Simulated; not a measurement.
The numbers below are computed, except where a source is named.
Species: Pu LXII. Configuration: [Ar] 3d10 4s2 4p3 (the NIST ground configuration).

Code: a radial shooting solver on a logarithmic mesh with Libxc functionals. Model: Dirac Kohn-Sham, PBE, spin-unpolarised, spherical densities, finite nucleus; open shells fill j = l - 1/2 first; Fermi nuclear charge, rms radius 5.8948 fm.

Energy parts (eV):
total: -722411.87
kinetic: 912661.73
electron-nucleus: -1745216.07
Hartree: 119690.29
exchange-correlation: -9547.82

Orbitals (lengths in bohr, moments of r in powers of bohr; <r^-3> diverges for s and p1/2; r(max) is where P^2 peaks):
1s1/2: occ. 2; eigenvalue (eV) -125572.5; r(max) 0.007818
2s1/2: occ. 2; eigenvalue (eV) -26608.83; r(max) 0.04696
2p1/2: occ. 2; eigenvalue (eV) -25846.85; r(max) 0.03328
2p3/2: occ. 4; eigenvalue (eV) -21571.72; r(max) 0.04245; <r^-3> 38380
3s1/2: occ. 2; eigenvalue (eV) -9318.950; r(max) 0.1316
3p1/2: occ. 2; eigenvalue (eV) -8978.441; r(max) 0.1215
3p3/2: occ. 4; eigenvalue (eV) -7948.320; r(max) 0.1391; <r^-3> 10060
3d3/2: occ. 4; eigenvalue (eV) -7423.514; r(max) 0.1064; <r^-3> 1799
3d5/2: occ. 6; eigenvalue (eV) -7213.504; r(max) 0.1111; <r^-3> 1370
4s1/2: occ. 2; eigenvalue (eV) -4543.085; r(max) 0.2771
4p1/2: occ. 2; eigenvalue (eV) -4391.688; r(max) 0.2709
4p3/2: occ. 1; eigenvalue (eV) -4035.161; r(max) 0.2979; <r^-3> 3633

The highest occupied level is 4p3/2 at -4035.2 eV. For comparison, the ionisation energy in NIST's Atomic Spectra Database is 4068 eV (theoretical). In exact Kohn-Sham theory the highest level is minus the ionisation energy; the functional's error, spin-orbit coupling or QED terms that a run lacks, the filling of open shells and the uncertainty of a tabulated value can all part the two. The density falls to 0.001 e/bohr^3 at r = 0.74 bohr. Summed over all electrons, <r^2> = 0.8611 bohr^2, which gives a Langevin (diamagnetic) susceptibility term of -0.682 x 10^-6 cm^3/mol.

Beside tabulated values, note that spin-unpolarised runs miss the spin-polarisation part of the exchange energy of open shells.

Cost: the run behind this took 0.09 s of wall time on one thread (processor not recorded).
